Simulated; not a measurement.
Program: an electronic-structure code.

Input file:

```yaml
crystal:
  periodic: [false, false, false]
  atoms:
    - { symbol: Sn, position_ang: [-1.646983, 1.244463, -0.625133] }
    - { symbol: H, position_ang: [-0.164972, 2.065987, -0.354076] }
    - { symbol: H, position_ang: [-1.357391, -0.180563, -1.536871] }
    - { symbol: H, position_ang: [-2.361266, 0.829953, 0.880575] }
    - { symbol: H, position_ang: [-2.716366, 2.26962, -1.493981] }
    - { symbol: H, position_ang: [0.546694, 0.016643, 1.548863] }
    - { symbol: "N", position_ang: [0.671598, -0.931614, 1.197049] }
    - { symbol: C, position_ang: [1.607482, -0.981868, 0.084136] }
    - { symbol: H, position_ang: [-0.247219, -1.287298, 0.93956] }
    - { symbol: H, position_ang: [1.339008, -0.378652, -0.809864] }
    - { symbol: H, position_ang: [1.728796, -2.025568, -0.25107] }
    - { symbol: H, position_ang: [2.600618, -0.641102, 0.420715] }
basis:
  gaussian: { orbitals: def2-SVP }
hamiltonian:
  xc: b3lyp
  dispersion: d4
neb:
  order_check: false
  images: 5
  f_tol: 0.05
  max_iterations: 8
  final_atoms:
    - { symbol: Sn, position_ang: [-1.70096688, 0.14190924, -0.69342656] }
    - { symbol: H, position_ang: [1.34226087, 1.92133481, 2.35017809] }
    - { symbol: H, position_ang: [-2.28667332, -1.24263783, -1.55188088] }
    - { symbol: H, position_ang: [-2.83724919, 0.63846737, 0.49310027] }
    - { symbol: H, position_ang: [-1.31764238, 1.39165905, -1.80678338] }
    - { symbol: H, position_ang: [0.9859579, 1.47608985, 1.83891076] }
    - { symbol: "N", position_ang: [0.04811021, -0.24517346, 0.33144303] }
    - { symbol: C, position_ang: [1.2141826, -0.73874371, -0.38552061] }
    - { symbol: H, position_ang: [-0.11711595, -0.77711117, 1.18494818] }
    - { symbol: H, position_ang: [1.43314573, -0.08305984, -1.24564727] }
    - { symbol: H, position_ang: [1.12914657, -1.77359117, -0.78025777] }
    - { symbol: H, position_ang: [2.10684282, -0.70914213, 0.26483915] }
  initial_path:
    images:
      - { positions_ang: [[-1.646983, 1.244463, -0.625133], [-0.164972, 2.065987, -0.354076], [-1.357391, -0.180563, -1.536871], [-2.361266, 0.829953, 0.880575], [-2.716366, 2.26962, -1.493981], [0.546694, 0.016643, 1.548863], [0.671598, -0.931614, 1.197049], [1.607482, -0.981868, 0.084136], [-0.247219, -1.287298, 0.93956], [1.339008, -0.378652, -0.809864], [1.728796, -2.025568, -0.25107], [2.600618, -0.641102, 0.420715]] }
      - { positions_ang: [[-1.61832205, 1.04085763, -0.54849175], [-0.18664862, 1.94309149, 0.1198365], [-1.57419892, -0.36139029, -1.47834383], [-2.55276744, 0.84901589, 0.78541196], [-2.24398974, 2.13496834, -1.51184412], [0.48406621, 0.31486321, 1.39369544], [0.5994685, -0.73582263, 0.99937856], [1.583388, -0.94719295, -0.00546242], [-0.09339956, -1.19813895, 1.06729899], [1.4802684, -0.30988311, -0.86730914], [1.57783696, -1.96470453, -0.37787558], [2.54429728, -0.76566312, 0.42360839]] }
      - { positions_ang: [[-1.5896611, 0.83725227, -0.47185049], [-0.20832523, 1.82019599, 0.59374901], [-1.79100684, -0.54221757, -1.41981667], [-2.74426888, 0.86807877, 0.69024893], [-1.77161348, 2.00031668, -1.52970724], [0.42143842, 0.61308343, 1.23852787], [0.52733899, -0.54003126, 0.80170812], [1.55929399, -0.9125179, -0.09506083], [0.06041988, -1.1089799, 1.19503797], [1.62152879, -0.24111422, -0.92475428], [1.42687791, -1.90384105, -0.50468117], [2.48797656, -0.89022424, 0.42650177]] }
      - { positions_ang: [[-1.56100016, 0.6336469, -0.39520924], [-0.23000185, 1.69730048, 1.06766151], [-2.00781476, -0.72304486, -1.3612895], [-2.93577032, 0.88714166, 0.59508589], [-1.29923723, 1.86566503, -1.54757036], [0.35881063, 0.91130364, 1.08336031], [0.45520949, -0.34423989, 0.60403768], [1.53519999, -0.87784285, -0.18465925], [0.21423932, -1.01982085, 1.32277696], [1.76278919, -0.17234533, -0.98219941], [1.27591887, -1.84297758, -0.63148675], [2.43165584, -1.01478536, 0.42939516]] }
      - { positions_ang: [[-1.60765573, 0.46973435, -0.49461501], [0.29408572, 1.77197859, 1.49516704], [-2.10076761, -0.89624252, -1.42481996], [-2.90292994, 0.80425023, 0.56109069], [-1.30537228, 1.70766303, -1.6339747], [0.56785972, 1.09956571, 1.33521046], [0.31950973, -0.31121774, 0.5131728], [1.42819419, -0.83147647, -0.25161304], [0.10378756, -0.93891762, 1.27683403], [1.65290804, -0.1425835, -1.07001537], [1.22699477, -1.81984878, -0.68107709], [2.32338484, -0.91290428, 0.37454316]] }
      - { positions_ang: [[-1.6543113, 0.30582179, -0.59402079], [0.8181733, 1.8466567, 1.92267256], [-2.19372046, -1.06944017, -1.48835042], [-2.87008957, 0.7213588, 0.52709548], [-1.31150733, 1.54966104, -1.72037904], [0.77690881, 1.28782778, 1.58706061], [0.18380997, -0.2781956, 0.42230791], [1.3211884, -0.78511009, -0.31856682], [-0.0066642, -0.85801439, 1.2308911], [1.54302688, -0.11282167, -1.15783132], [1.17807067, -1.79671998, -0.73066743], [2.21511383, -0.81102321, 0.31969115]] }
      - { positions_ang: [[-1.70096688, 0.14190924, -0.69342656], [1.34226087, 1.92133481, 2.35017809], [-2.28667332, -1.24263783, -1.55188088], [-2.83724919, 0.63846737, 0.49310027], [-1.31764238, 1.39165905, -1.80678338], [0.9859579, 1.47608985, 1.83891076], [0.04811021, -0.24517346, 0.33144303], [1.2141826, -0.73874371, -0.38552061], [-0.11711595, -0.77711117, 1.18494818], [1.43314573, -0.08305984, -1.24564727], [1.12914657, -1.77359117, -0.78025777], [2.10684282, -0.70914213, 0.26483915]] }
  spring: -5.0
```

Launched with:

```bash
$ dft run input.yaml --threads 2 --pin off --max-ram 3072MiB --backend cpu --events-out ev --progress --plain --runs-dir out
```

What does the program answer?

The input was rejected before any iteration.

```
Error: invalid value for `neb.spring`: must be finite and > 0; got -5 eV/Å²
```

Timing: the B3LYP-D4/def2-SVP path search behind this (12 atoms in its input) lasted 0.03 s of wall time on 2 threads of Arm Neoverse V1. The host was shared with other jobs. The program was a development build.
